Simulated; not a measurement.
`C=C[Si](O)(O)[SiH3]` + `N[SiH]([SiH3])[SiH3]` → `O[SiH](O)[SiH3]` + `C=C[Si](N)([SiH3])[SiH3]`  (redistribution)

Calculated with an electronic-structure code (gas phase, PBE0-D4/def2-TZVP geometries, no zero-point term in ΔE). CCSD(T)/CBS is the MP2 limit (def2-TZVPP, def2-QZVPP) plus CCSD(T) − MP2 in def2-TZVPP, frozen cores. This one scheme is used for every species. Functionals use def2-TZVPP. B3LYP here is the variant with VWN-RPA as its local correlation; programs differ in this. Each species was taken in one conformer, which may not be the lowest.

(1) Is it downhill or uphill in electronic energy at CCSD(T)/CBS, and by how much? (An estimate is asked.)

(2) What do these levels give: r2SCAN-D4, PBE0-D4, B3LYP-D4, ωB97M-V, B2PLYP, PBE, B3LYP, MP2/def2-TZVPP, CCSD(T)/def2-TZVPP, HF/def2-QZVPP, SCS-MP2/def2-QZVPP, MP2/CBS(def2)? (Estimate.)

Largest T1 diagnostic among the species: 0.013.

Answers

(1) The program gave: Uphill: ΔE = +0.04 eV.

(2) The calculation gave: r2SCAN-D4 0.05, PBE0-D4 0.04, B3LYP-D4 0.03, ωB97M-V 0.05, B2PLYP 0.05, PBE 0.05, B3LYP 0.06, MP2/def2-TZVPP 0.02, CCSD(T)/def2-TZVPP 0.05, HF/def2-QZVPP 0.08, SCS-MP2/def2-QZVPP 0.03, MP2/CBS(def2) 0.02 eV.

In def2-TZVPP, CCSD(T) changes the Hartree–Fock value by −0.04 eV (the triples alone add −0.01 eV) and MP2 changes it by −0.06 eV.

Wall-clock times of runs on species here: PBE0-D4/def2-TZVP vibrational analysis (2 runs), 63 to 72 s each. They ran on 2 to 4 threads of AMD EPYC 7R13 or AMD EPYC 9R45, plus one NVIDIA H100 GPU for one of the runs. Shared hosts and GPUs; development build.
